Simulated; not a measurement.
Bi+, configuration [Hg] 6p1 7p1 (not the ground configuration).

All-electron calculation, non-relativistic Kohn-Sham, LDA (Slater exchange, Perdew-Wang correlation), spin-polarised, spherical densities, point nucleus; open shells are filled with parallel spins first (spin-orbit coupling, left out, can overturn this in heavy ions); relativity is left out, which matters for an element this heavy. Program: a radial shooting solver on a logarithmic mesh with Libxc functionals.

Energy parts (eV):
total: -546669.72
kinetic: 546497.18
electron-nucleus: -1299741.96
Hartree: 216384.64
exchange-correlation: -9809.57

Orbitals (lengths in bohr, moments of r in powers of bohr; <r^-3> diverges for s and p1/2; r(max) is where P^2 peaks; r(90%) holds 90 % of the orbital's charge):
| orbital | occ. | eigenvalue (eV) | <r> | r(max) | <r^-3> | r(90%) |
|---|---|---|---|---|---|---|
| 1s up | 1 | -80981.63 | 0.01824 | 0.01211 | - | 0.0324 |
| 1s down | 1 | -80981.61 | 0.01824 | 0.01211 | - | 0.0324 |
| 2s up | 1 | -13698.68 | 0.07667 | 0.06572 | - | 0.117 |
| 2s down | 1 | -13698.67 | 0.07667 | 0.06572 | - | 0.117 |
| 2p up | 3 | -13202.51 | 0.06472 | 0.05091 | 20360 | 0.104 |
| 2p down | 3 | -13202.49 | 0.06472 | 0.05091 | 20360 | 0.104 |
| 3s up | 1 | -3294.747 | 0.1927 | 0.1790 | - | 0.281 |
| 3s down | 1 | -3294.735 | 0.1927 | 0.1790 | - | 0.281 |
| 3p up | 3 | -3057.178 | 0.1832 | 0.1681 | 4490 | 0.272 |
| 3p down | 3 | -3057.164 | 0.1832 | 0.1681 | 4490 | 0.272 |
| 3d up | 5 | -2612.246 | 0.1595 | 0.1316 | 806.2 | 0.246 |
| 3d down | 5 | -2612.233 | 0.1595 | 0.1316 | 806.2 | 0.246 |
| 4s up | 1 | -749.2827 | 0.4203 | 0.3963 | - | 0.600 |
| 4s down | 1 | -749.2615 | 0.4203 | 0.3963 | - | 0.600 |
| 4p up | 3 | -644.4731 | 0.4224 | 0.3944 | 1090 | 0.610 |
| 4p down | 3 | -644.4507 | 0.4224 | 0.3944 | 1090 | 0.610 |
| 4d up | 5 | -450.3510 | 0.4255 | 0.3847 | 175.4 | 0.631 |
| 4d down | 5 | -450.3276 | 0.4255 | 0.3847 | 175.4 | 0.631 |
| 4f up | 7 | -186.3428 | 0.4319 | 0.3370 | 40.74 | 0.680 |
| 4f down | 7 | -186.3177 | 0.4319 | 0.3370 | 40.74 | 0.680 |
| 5s up | 1 | -138.1171 | 0.9245 | 0.8552 | - | 1.32 |
| 5s down | 1 | -138.0568 | 0.9244 | 0.8552 | - | 1.31 |
| 5p up | 3 | -102.2383 | 0.9882 | 0.8968 | 211.1 | 1.42 |
| 5p down | 3 | -102.1678 | 0.9877 | 0.8968 | 211.3 | 1.42 |
| 5d up | 5 | -43.5693 | 1.210 | 1.025 | 23.53 | 1.81 |
| 5d down | 5 | -43.4191 | 1.206 | 1.025 | 23.65 | 1.80 |
| 6s up | 1 | -22.9455 | 2.312 | 2.057 | - | 3.32 |
| 6s down | 1 | -22.2384 | 2.305 | 2.047 | - | 3.31 |
| 6p up | 1 | -15.2867 | 2.718 | 2.368 | 23.29 | 3.95 |
| 6p down | 0 | -14.5283 | 2.717 | 2.360 | 23.50 | 3.96 |
| 7p up | 1 | -4.8112 | 6.576 | 6.182 | 4.068 | 9.24 |
| 7p down | 0 | -4.2521 | 6.798 | 6.292 | 3.794 | 9.64 |

The highest occupied level is 7p up at -4.811 eV. The configuration is held as typed, so some empty levels lie below it. Virial ratio -V/T = 2.00032. The electron density at the nucleus is 4.105e+05 e/bohr^3. Spin moment in Bohr magnetons: 2.

Timing: the run behind this took 0.28 s (wall time) on one thread (processor not recorded).
